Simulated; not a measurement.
Calculated with an electronic-structure code (gas phase, PBE0-D4/def2-TZVP geometries, no zero-point term in ΔE). CBS: MP2 limit from def2 TZ/QZ plus the TZ coupled-cluster correction, frozen cores. DFT in def2-TZVPP. HSE06 is defined as in plane-wave codes. For Ge outer-core shells are correlated without core-valence functions, which leaves a few kJ/mol of doubt a bond. Scalar relativity is left out up to krypton. One conformer a species, not always the lowest.

Reaction (ligand exchange at the Si–C bond): `[SiH3][CH]1[CH2][GeH2]1` + `C[O][Zn][OH]` → `C[O][Zn][O][SiH3]` + `[CH2]1[CH2][GeH2]1`

CCSD(T)/CBS gives -92.5 kJ/mol.

Task: Another level gave -95.6 kJ/mol. Which?
A. BHLYP-D4/def2-TZVPP
B. HSE06/def2-TZVPP
C. CAM-B3LYP-D4/def2-TZVPP
D. CCSD(T)/def2-TZVPP

Result: D. CCSD(T)/def2-TZVPP -95.6, BHLYP-D4 -105.2, HSE06 -89.3, CAM-B3LYP-D4 -101.2 kJ/mol.

Largest T1 diagnostic among the species: 0.017.

The D4 term adds +6.3 kJ/mol with B3LYP and +3.5 kJ/mol with PBE0; it sums over pairs of atoms, weighted by their polarisabilities, and B3LYP, whose exchange is more repulsive, gets the larger term. From r2SCAN to r2SCAN0 (25 % exact exchange), in def2-TZVPP and without D4, ΔE moves by −4.2 kJ/mol. At CCSD(T), def2-SVP lies −14.7 kJ/mol from the extrapolated value and def2-TZVPP −3.1 kJ/mol.

CCSD(T)/CBS has its own doubt, a few kJ/mol and more with outer-core shells, so smaller differences from it don't rank the levels.

B3LYP here is the variant with VWN-RPA as its local correlation; programs differ in this.

Wall-clock times of runs on species here (8 to 12 atoms): PBE0-D4/def2-TZVPP single point (4 runs), 2.1 to 4.3 s each on 2 to 4 threads, plus one NVIDIA H100 GPU for one of the runs; CCSD(T)/def2-TZVPP single point (2 runs), 79 s to 3.9 min each on 2 to 4 threads. They ran on AMD EPYC 7R13 or Arm Neoverse V1. The hosts and some GPUs were shared, so the times are rough. The program was a development build.
